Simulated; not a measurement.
Fr7+, 80 electrons, occupied as [Hg] (the NIST ground configuration). All-electron calculation, scalar-relativistic Kohn-Sham, PBE, spin-polarised, spherical densities, finite nucleus; Fermi nuclear charge, rms radius 5.6951 fm. Program: a radial shooting solver on a logarithmic mesh with Libxc functionals.

X-ray form factor f0, the Fourier transform of the density (f0(0) = 80):

sin(theta)/lambda (1/angstrom)  f0 (electrons)
0.05                                    79.462
0.1                                     77.908
0.15                                    75.500
0.2                                     72.469
0.25                                    69.059
0.3                                     65.493
0.4                                     58.533
0.5                                     52.356
0.6                                     47.129
0.8                                     39.012
1                                       32.881
1.25                                    26.783
1.5                                     22.051
2                                       16.283

Time and hardware: the calculation behind this took 0.3 s on one thread (processor not recorded).
